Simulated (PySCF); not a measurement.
Species: C6H7NS2Si.
Z-matrix (Å and degrees, PBE0-D3(BJ)/def2-SVP geometry), rows numbered from 1:
```
Si
S   1  2.1559
C   2  1.7739  1   96.20
C   3  1.3743  2  125.42  1    95.74
S   4  1.7341  3  113.43  2   178.44
C   5  1.7300  4   91.42  3     0.06
C   6  1.4212  5  141.75  4  -179.84
C   7  1.3821  6  105.61  5   179.64
N   8  1.3734  7  109.79  6     0.09
C   9  1.3626  8  108.64  7    -0.21
H   1  1.4916  2  110.91  3   -64.89
H   1  1.4932  2  110.08  3    56.24
H   1  1.4928  2  106.42  3   175.33
H   4  1.0892  3  126.54  2    -1.34
H   7  1.0870  6  128.47  5    -0.33
H   8  1.0879  7  129.37  6  -179.84
H   9  1.0102  8  126.32  7  -178.63
```

Computed with PBE0-D3(BJ)/def2-SVP geometry optimisation, gas phase in PySCF.

Masses are those of the commonest isotopes; rigid-rotor values at the optimised geometry. The values belong to one conformer with, in the numbering `[SiH3:1][S:2][c:3]1[cH:4][s:5][c:6]2[cH:7][cH:8][nH:9][c:10]12`, Si1–S2–C3–C4 96°.

Q: What are A, B and C (MHz)?

A: Ia = 364.44, Ib = 780.07, Ic = 996.50 u·Å²; 505379 MHz·u·Å²/I gives A = 1387, B = 647.9, C = 507.2 MHz.

Q: Classify the top.

A: An asymmetric top; Ray's κ = -0.680.

Q: Is it planar, by Δ = Ic − Ia − Ib?

A: Not planar: Δ = Ic − Ia − Ib = -148.01 u·Å². For a rigid frame Δ = −2 Σ m c², so Σ m c² = 74.01 u·Å² lies off the ab plane: 7.67 from hydrogen and 66.34 from heavier atoms. The atom farthest from that plane is 1.84 Å away.

Q: Predict some low-J microwave lines.

A: The dipole components are |μa| = 0.33 D, |μb| = 1.93 D, |μc| = 0.58 D. The squared components, which scale the intensities, stand as 0.03 : 1.00 : 0.09 (a : b : c). Some lines, for components of 0.1 D or more:

```tsv
type	branch	J(Ka,Kc)	MHz	lower level (cm⁻¹)
c	Q	2(1,2) ← 2(0,2)	616	0.115
c	Q	1(1,1) ← 1(0,1)	739	0.039
b	Q	1(1,0) ← 1(0,1)	880	0.039
b	Q	2(1,1) ← 2(0,2)	1039	0.115
a	R	1(0,1) ← 0(0,0)	1155	0.000
b	R	2(0,2) ← 1(1,1)	1553	0.063
b	R	1(1,1) ← 0(0,0)	1894	0.000
a	R	2(1,2) ← 1(1,1)	2169	0.063
c	Q	2(2,1) ← 2(1,1)	2217	0.150
b	Q	2(2,0) ← 2(1,1)	2235	0.150
a	R	2(0,2) ← 1(0,1)	2292	0.039
a	R	2(1,1) ← 1(1,0)	2451	0.068
b	Q	2(2,1) ← 2(1,2)	2639	0.136
b	R	2(1,2) ← 1(0,1)	2908	0.039
c	R	2(1,1) ← 1(0,1)	3330	0.039
c	R	2(2,0) ← 1(1,0)	4686	0.068
c	R	2(2,1) ← 1(1,1)	4808	0.063
b	R	2(2,0) ← 1(1,1)	4826	0.063
```

Q: Estimate the classical rotational partition function at 10 K, 50 K and 200 K.

A: Point group C1, symmetry number σ = 1; q = (√π/σ)·√((kT/h)³/(ABC)), k/h = 20836.6 MHz/K: 7900 at 10 K, 88300 at 50 K, 706000 at 200 K.

Not checked by PBE0-D3(BJ)/def2-SVP frequencies. Constants of a rigid frame at the computed geometry: no zero-point averaging, no centrifugal distortion. A rigid rotor knows nothing of internal rotation, which can split or shift real lines. Quadrupole hyperfine structure (14N) is left out.

Timing: the PBE0-D3(BJ)/def2-SVP geometry optimisation behind this (17 atoms in its input) took 3.9 min of wall time on one thread of Arm Neoverse V1, with a peak memory of 0.85 GiB. The host was shared, so the time is rough.
